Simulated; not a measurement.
C3H7Cl3OTi⁻, that is Ti(OiPr)Cl3 with one electron more. Total charge -1; doublet. Geometry r2SCAN-D4/def2-SVP, that of the neutral singlet; atoms count from 1.

Cartesian coordinates in Å:
```
Ti -2.076 -1.012 0.023
O -0.923 0.268 0.104
C 0.400 0.806 0.171
C 0.956 0.885 -1.239
C 1.229 -0.052 1.111
H 0.284 1.823 0.591
H 1.020 -0.123 -1.678
H 1.964 1.328 -1.225
H 0.311 1.506 -1.878
H 0.750 -0.122 2.099
H 1.337 -1.069 0.700
H 2.233 0.382 1.238
Cl -2.388 -1.766 2.061
Cl -1.157 -2.581 -1.209
Cl -3.940 -0.274 -0.870
```

The highest occupied level of the charge -1 doublet lies above zero (up to 0.34 eV). By energy differences its removal costs 1.46 eV (vertical, to the charge 0 singlet, at PBE0-D4/def2-SVP); self-interaction error and the lack of diffuse functions both raise the level.

Question: Estimate the Mulliken populations from the PBE0/def2-SVP orbitals of the program.

Answer: 
```csv
atom,charge (e),spin (α − β),d electrons
Ti1,0.67,0.99,2.39
O2,-0.55,-0.01,–
C3,0.11,0.00,–
C4,-0.05,0.00,–
C5,-0.06,0.00,–
H6,0.00,0.00,–
H7,0.05,0.00,–
H8,0.00,0.00,–
H9,0.04,0.00,–
H10,0.05,0.00,–
H11,0.04,0.00,–
H12,0.00,0.00,–
Cl13,-0.44,0.01,–
Cl14,-0.43,0.01,–
Cl15,-0.43,-0.01,–
```
Mulliken values and Mayer orders depend strongly on the basis.

Question: Where does the spin sit?

Answer: Summed by element: Ti 0.99, O -0.01, C 0.00, H 0.00, Cl 0.02, of 1 unpaired in all. Largest on single atoms: Ti1 0.99, Cl13 0.01, Cl14 0.01.

Question: And the Mayer bond orders between bonded heavy atoms (over 0.3)?

Answer: Ti1–O2 1.03 (1.73 Å); Ti1–Cl13 0.97 (2.19 Å); Ti1–Cl14 0.95 (2.20 Å); Ti1–Cl15 0.99 (2.19 Å); O2–C3 0.97 (1.43 Å); C3–C4 1.06 (1.52 Å); C3–C5 1.07 (1.52 Å).
